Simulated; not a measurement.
Lr XXXI, configuration [Xe] 4f14 5d5 (the NIST ground configuration). Calculated with a radial shooting solver on a logarithmic mesh with Libxc functionals: Dirac Kohn-Sham, PBE, spin-unpolarised, spherical densities, point nucleus; open shells are shared between the two j in proportion to 2j + 1.

X-ray form factor f0, the Fourier transform of the density (f0(0) = 73):

sin(theta)/lambda (1/angstrom)  f0 (electrons)
0.05                                    72.848
0.1                                     72.396
0.15                                    71.655
0.2                                     70.642
0.25                                    69.380
0.3                                     67.898
0.4                                     64.403
0.5                                     60.429
0.6                                     56.245
0.8                                     48.103
1                                       41.090
1.25                                    34.210
1.5                                     28.938
2                                       21.326

Time and hardware: the run behind this needed 0.15 s of wall time on one thread (processor not recorded).
